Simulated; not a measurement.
Reactions of CH₄BF₂N, SMILES `NBC(F)F`.

Isolated molecules relaxed with PBE0-D4/def2-TZVP; ΔE leaves out vibrations. CBS: MP2 limit from def2 TZ/QZ plus the TZ coupled-cluster correction, frozen cores. This one scheme is used for every species. DFT in def2-TZVPP. B3LYP here is the variant with VWN-RPA as its local correlation; programs differ in this. For Se outer-core shells are correlated without core-valence functions, which leaves a few kJ/mol of doubt a bond. Scalar relativity is left out up to krypton. Each species was taken in one conformer, which may not be the lowest.

```json
{"reaction": "`NBC(F)F` + `[SiH3][SeH]` → `NB[Se][SiH3]` + `FCF`", "CCSD(T)/CBS(def2) (kcal/mol)": "-15.7"}
{"reaction": "`NBC(F)F` + `OCF` → `FCOC(F)F` + `BN`", "CCSD(T)/CBS(def2) (kcal/mol)": "5.3"}
{"reaction": "`NBC(F)F` + `CC(O)F` → `CC(F)OC(F)F` + `BN`", "CCSD(T)/CBS(def2) (kcal/mol)": "4.8"}
{"reaction": "`NBC(F)F` + `C=N` → `N=CBN` + `FCF`", "CCSD(T)/CBS(def2) (kcal/mol)": "?"}
{"reaction": "`NBC(F)F` + `C#C` → `C#CBN` + `FCF`", "CCSD(T)/CBS(def2) (kcal/mol)": "-12.9"}
{"reaction": "`NBC(F)F` + H₂S → `NBS` + `FCF`", "CCSD(T)/CBS(def2) (kcal/mol)": "?"}
{"reaction": "`NBC(F)F` + `CCN` → `NBCCN` + `FCF`", "CCSD(T)/CBS(def2) (kcal/mol)": "-0.3"}
```

Question: Fill in the missing values. (Estimate.)

Answer: Computed: `NBC(F)F` + `C=N` → `N=CBN` + `FCF`: -1.9 kcal/mol; `NBC(F)F` + H₂S → `NBS` + `FCF`: -16.4 kcal/mol.

Largest T1 diagnostic: 0.014, for `C#CBN`.

Wall-clock times of runs on species here (3 to 14 atoms): PBE0-D4/def2-TZVPP single point (17 runs), 0.25 to 10 s each on 2 to 4 threads, plus one NVIDIA H100 GPU for one of the runs; PBE0-D4/def2-TZVP vibrational analysis (14 runs), 2.9 s to 3.9 min each on 2 to 4 threads. They ran on various AMD EPYC, Arm Neoverse and Intel Xeon processors (where recorded). Some hosts and some GPUs were shared, and the program was a development build.
